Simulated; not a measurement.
A geometry optimisation was started from the structure below. ClHOSi2, drawn as Cl[Si]1=[SiH]O1.

```xyz
5

Cl     2.7846    -0.5172    -0.0331
O     -0.3740     1.5078    -0.2070
Si    -1.0383    -0.1301     0.0598
Si     0.8094     0.1768    -0.0577
H     -2.1817    -1.0373     0.2380
```
Charge 0, spin multiplicity 1.

### Question
Describe the outcome of relaxing it with PBE0/def2-TZVP, restricted.

### Answer
After 31 energy evaluations the energy has fallen by 96.9 kcal/mol and it rearranges. Against the intended bonding: No longer counted as bonds: Si3–Si4 (1.88 → 3.28 Å). The end point (C1): minimum.

Final geometry:
```xyz
5

Cl     2.4155     0.9828     0.2413
O     -0.0848    -0.3865    -0.2412
Si    -1.5891     0.1106    -0.7170
Si     1.4535    -0.8694     0.0226
H     -2.1952     0.1625     0.6943
```

The run left the plane of its flat start without a push: numerical noise or an electronic solution of lower symmetry broke it. Bonds are judged by distance (1.2 times the sum of covalent radii, 1.32 for bridging hydrogen, 1.5 where pieces are held stiffly; atoms across a flat four-ring of two O, N, S or halogen bridges, and doubly bridged s-block atoms, are not joined).
